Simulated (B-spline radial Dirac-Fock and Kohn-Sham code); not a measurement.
Magnetic form factor of the 5f shell of No

System: atomic nobelium, configuration [Rn] 5f13 7s2 7p1 (not the ground configuration).

The run's input, task.json:

```json
{"items": [{
  "Z": 102,
  "q": 0,
  "cfg": [[1, 0, 2], [2, 0, 2], [2, 1, 6], [3, 0, 2], [3, 1, 6], [3, 2, 10], [4, 0, 2], [4, 1, 6], [4, 2, 10], [4, 3, 14], [5, 0, 2], [5, 1, 6], [5, 2, 10], [5, 3, 13], [6, 0, 2], [6, 1, 6], [7, 0, 2], [7, 1, 1]],
  "A": 259,
  "rrms": 5.8989,
  "do": ["scatter"],
  "s": [0.0, 0.05, 0.1, 0.15, 0.2, 0.25, 0.3, 0.35, 0.4, 0.45, 0.5, 0.6, 0.7, 0.8, 0.9, 1.0, 1.1, 1.2, 1.4, 1.6, 1.8, 2.0, 2.5, 3.0, 3.5, 4.0, 5.0, 6.0],
  "pz": [0, 0.1, 0.2, 0.3, 0.4, 0.5, 0.6, 0.8, 1.0, 1.2, 1.4, 1.6, 1.8, 2.0, 2.5, 3.0, 4.0, 5.0, 7.0, 10.0, 15.0, 20.0, 30.0, 40.0, 60.0, 100.0],
  "hv_scatter": [1000, 8047.8, 10000, 20000, 50000, 100000, 500000, 1000000]
}]}
```

Run with: `python xray_run.py task.json out`

Calculated with a radial finite-basis atomic code, using relativistic Hartree-Fock (Dirac-Fock) wave functions, averaged over the configuration. ⟨j_K⟩ is the integral of the 5f radial density with the spherical Bessel function j_K(4πsr), s = sin θ/λ.

| s (Å⁻¹) | ⟨j0⟩ | ⟨j2⟩ | ⟨j4⟩ | ⟨j6⟩ |
| --- | --- | --- | --- | --- |
| 0 | 1.0000 | 0.0000 | 0.0000 | 0.0000 |
| 0.05 | 0.9780 | 0.0088 | 0.0000 | 0.0000 |
| 0.1 | 0.9153 | 0.0331 | 0.0006 | 0.0000 |
| 0.15 | 0.8211 | 0.0680 | 0.0025 | 0.0001 |
| 0.2 | 0.7075 | 0.1070 | 0.0069 | 0.0004 |
| 0.25 | 0.5864 | 0.1442 | 0.0142 | 0.0011 |
| 0.3 | 0.4678 | 0.1754 | 0.0242 | 0.0026 |
| 0.35 | 0.3586 | 0.1980 | 0.0362 | 0.0050 |
| 0.4 | 0.2632 | 0.2112 | 0.0494 | 0.0085 |
| 0.45 | 0.1832 | 0.2155 | 0.0626 | 0.0129 |
| 0.5 | 0.1190 | 0.2120 | 0.0750 | 0.0181 |
| 0.6 | 0.0328 | 0.1878 | 0.0950 | 0.0300 |
| 0.7 | -0.0090 | 0.1508 | 0.1064 | 0.0422 |
| 0.8 | -0.0219 | 0.1111 | 0.1089 | 0.0530 |
| 0.9 | -0.0185 | 0.0749 | 0.1040 | 0.0612 |
| 1 | -0.0079 | 0.0454 | 0.0937 | 0.0661 |
| 1.1 | 0.0042 | 0.0236 | 0.0804 | 0.0679 |
| 1.2 | 0.0147 | 0.0089 | 0.0659 | 0.0667 |
| 1.4 | 0.0268 | -0.0037 | 0.0387 | 0.0581 |
| 1.6 | 0.0278 | -0.0031 | 0.0182 | 0.0450 |

Radial moments of the shell: ⟨r²⟩ = 1.212, ⟨r⁴⟩ = 2.990, ⟨r⁶⟩ = 14.48 in powers of bohr.
